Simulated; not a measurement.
Results of a calculation; reference values are marked as such.
All-electron atom: the potassium ion K3+ in [Ne] 3s2 3p4 (the NIST ground configuration).

Level of theory: Dirac Kohn-Sham, LDA (Slater exchange, Perdew-Wang correlation), spin-unpolarised, spherical densities, point nucleus; open shells are shared between the two j in proportion to 2j + 1 (a radial shooting solver on a logarithmic mesh with Libxc functionals).

Energy parts (Ry):
| part | energy |
|---|---|
| total | -1194.99622 |
| kinetic | 1202.66997 |
| electron-nucleus | -2801.63012 |
| Hartree | 465.13874 |
| exchange-correlation | -61.17481 |

Orbitals (lengths in bohr, moments of r in powers of bohr; <r^-3> diverges for s and p1/2; r(max) is where P^2 peaks):
orbital,occ.,eigenvalue (Ry),<1/r>,<r^-3>,r(max),<r^4>
1s1/2,2,-261.2930,18.67,-,0.05314,0.0002030
2s1/2,2,-29.00750,3.799,-,0.3188,0.05697
2p1/2,2,-23.85477,3.729,-,0.2609,0.04780
2p3/2,4,-23.64190,3.693,153.2,0.2628,0.04897
3s1/2,2,-5.31033,1.166,-,1.050,4.348
3p1/2,1.33333,-4.04679,1.060,-,1.098,6.236
3p3/2,2.66667,-4.02222,1.054,17.78,1.104,6.350

The highest occupied level is 3p3/2 at -54.725 eV. The density falls to 0.001 e/bohr^3 at r = 2.89 bohr. Summed over all electrons, <r^2> = 12.40 bohr^2, which gives a Langevin (diamagnetic) susceptibility term of -9.82 x 10^-6 cm^3/mol. For comparison, the ionisation energy in NIST's Atomic Spectra Database is 60.92 eV (semi-empirical). In exact Kohn-Sham theory the highest level is minus the ionisation energy, but local and semilocal functionals leave it too shallow, through self-interaction and a potential that decays too fast; potentials with the right tail come closer.

Beside tabulated values, note that spin-unpolarised runs miss the spin-polarisation part of the exchange energy of open shells.

Run time: the run behind this took 0.08 s on one thread (processor not recorded).
